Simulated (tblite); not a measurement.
Compound: C7H11NS2.
Atom-mapped SMILES: `[CH3:1][CH2:2][CH2:3][NH:4][c:5]1[cH:6][s:7][cH:8][c:9]1[SH:10]` (hydrogens: H11, H12, H13 on C1; H14, H15 on C2; H16, H17 on C3; H18 on N4; H19 on C6; H20 on C8; H21 on S10)

Computed with GFN2-xTB (tblite), gas phase: L-BFGS steps from a force-field or distance-geometry start until the largest atomic force falls under 0.01 eV/Å.

Geometry at step 3:
```
atom  x, y, z in Å
C1     -2.8397    0.5046    0.9266
C2     -2.4685   -0.5127   -0.1467
C3     -1.0461   -1.0459    0.0051
N4     -0.0736   -0.0195   -0.2811
C5      1.2746   -0.1933   -0.1711
C6      1.8992   -1.3419    0.2297
S7      3.6231   -1.1922    0.2487
C8      3.5262    0.4381   -0.2878
C9      2.2403    0.8346   -0.4716
S10     1.7644    2.4523   -1.0227
H11    -3.8687    0.8197    0.7925
H12    -2.2042    1.3833    0.8687
H13    -2.7400    0.0737    1.9179
H14    -3.1604   -1.3561   -0.0921
H15    -2.5889   -0.0592   -1.1355
H16    -0.9076   -1.4249    1.0292
H17    -0.9015   -1.8942   -0.6818
H18    -0.4187    0.8631   -0.6106
H19     1.4650   -2.2742    0.5263
H20     4.4283    0.9953   -0.4336
H21     2.9878    2.9666   -1.1381
```

Task: What forces act on the atoms?

Result: 
```csv
atom,Fx (eV/Å),Fy (eV/Å),Fz (eV/Å)
C1,0.046,-0.013,-0.074
C2,-0.037,0.003,-0.035
C3,0.056,-0.009,-0.044
N4,-0.014,0.017,0.100
C5,0.071,0.033,-0.029
C6,0.067,0.041,-0.002
S7,-0.049,0.002,0.013
C8,-0.161,-0.086,0.011
C9,-0.036,-0.055,0.025
S10,-0.122,-0.067,0.021
H11,-0.089,0.053,0.006
H12,0.044,0.032,0.019
H13,0.025,-0.044,0.047
H14,0.036,-0.015,0.015
H15,0.070,-0.029,0.039
H16,0.048,0.071,-0.056
H17,0.018,0.012,0.008
H18,0.064,0.084,-0.054
H19,-0.020,0.044,-0.030
H20,0.004,0.067,-0.025
H21,-0.022,-0.142,0.044
```

The largest, 0.18 eV/Å, acts on C8; the rms over all components is 0.054 eV/Å. The forces sum to zero within rounding, as they must for an isolated molecule in no field.

Task: Give the force on C8 in Eh/bohr and in nN.

Result: 0.183 eV/Å ÷ 51.422 = 0.00356 Eh/bohr, and 0.183 eV/Å × 1.602 = 0.29 nN.

Task: How far is this geometry from the end of the optimisation?

Result: 0.053 eV above it, and 0.156 Å rms away after alignment. The bonds farthest from their final lengths, with half the difference of the two atoms' forces along the bond (positive lengthens):

| bond | now (Å) | final (Å) | force along bond (eV/Å) |
| --- | --- | --- | --- |
| C5–C9 | 1.442 | 1.433 | -0.07 |
| N4–C5 | 1.364 | 1.373 | +0.04 |
| N4–H18 | 1.003 | 1.012 | +0.04 |
| C9–S10 | 1.774 | 1.767 | +0.01 |
| C3–H16 | 1.101 | 1.094 | -0.02 |
| C5–C6 | 1.367 | 1.364 | 0.00 |

The angle farthest from its final value is C5–N4–H18, 118.6° against 113.7°.

The cost below is that of the whole relaxation. Time: 1.1 s wall. Hardware: Intel Xeon at 2.70 GHz, one thread (shared host).
